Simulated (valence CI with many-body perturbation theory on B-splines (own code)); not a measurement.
Fl⁴⁹⁺: key properties

Level of theory: valence CI with perturbative core correlation (CI+MBPT): five valence electrons over a frozen Dirac-Fock core [Kr] 4d10 4f14, radial functions for each j: 11 s, 11 p, 10 d, 8 f, 5 g, 2 h, with the one-electron correlation potential Σ1, the two-electron term Σ2, the three-electron term Σ3, Breit, model QED; selected CI, second order for the rest, scaled by the run's own slope (own B-spline code, finite nucleus).

No measured spectrum was set against this ion. As an estimate, large intervals hold to a few tenths of a per cent, small ones and those within an open d or f shell to about a per cent. The list stops below the first excitations out of the core. The start configuration was taken from a lighter ion of the sequence.

Levels are named by their leading jj configuration (3d3/2^4 stands for four electrons in 3d with j = 3/2), which in mixed levels can hold well under half, so a name can repeat and another be missing.

Rates and lifetimes use the calculated energies. Strong lines usually hold to 10 to 20 %, long lifetimes can be off by a factor of two.

(1) What is the ground level?

(2) Where does the other parity begin?

(3) How well does LS coupling describe the low levels?

(4) What is the ionisation energy?

(5) Among levels below 3163300 cm⁻¹, which E1 lines absorb most strongly from the ground level?

Results:

(1) (5s^2 5p1/2^2 5p3/2) J=3/2, composition 49 % 5s2 5p3 2P° + 27 % 5s2 5p3 2D° + 23 % 5s2 5p3 4S°, g = 1.336.

(2) At (5s^2 5p1/2^2 5d3/2) J=3/2, 1424600 cm⁻¹.

(3) Among the lowest 6 levels the leading LS term, summed over configurations, holds 64 % on average. For single configurations the figures are 64 % in LS and 100 % in jj coupling. Terms mix most in the J = 5/2 level at 1878700 cm⁻¹, where the leading one holds 36 %.

(4) 2125.3 eV.

(5) to (5s^2 5p1/2^2 5d5/2) J=5/2 at 5.323 nm, f = 0.603; to (5s^2 5p1/2^2 5d3/2) J=3/2 at 7.020 nm, f = 0.0471.

The calculation behind this needed 2.2 min on one thread of AMD EPYC 7R43 (Zen 3). The host was shared with other jobs, which can slow a run.
